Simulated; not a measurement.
Polarisability of the californium ion Cf3+, [Rn] 5f9, at imaginary frequency. Method: scalar-relativistic Kohn-Sham, exchange-only LDA, spin-unpolarised, spherical densities, finite nucleus; Fermi nuclear charge, rms radius 5.84 fm (estimated from 0.836 A^(1/3) + 0.57 fm); computed with a radial shooting solver on a logarithmic mesh with Libxc functionals. Response by self-consistent Sternheimer equations with the Hartree and adiabatic exchange-only LDA kernel, the relativistic mass of each level held fixed and spin-orbit coupling left out.

w (hartree),alpha1(iw) (bohr^3)
0.00266,7.881
0.0143,7.878
0.0360,7.862
0.0697,7.810
0.118,7.687
0.186,7.445
0.280,7.043
0.413,6.468
0.605,5.711
0.892,4.742
1.35,3.567
2.12,2.325
3.59,1.247
6.94,0.4924
17.5,0.1123

Static values: alpha1 = 7.881 bohr^3 (1.168 angstrom^3; uncoupled 17.59). C6 = 56.02, triple-dipole C9 = 295.0 atomic units. One-pole (London) frequency 4 C6 / (3 alpha1^2) = 1.203 hartree, against 1.155 for minus the highest occupied eigenvalue.

Timing: the run behind this took 0.91 s (wall time) on one thread (processor not recorded).
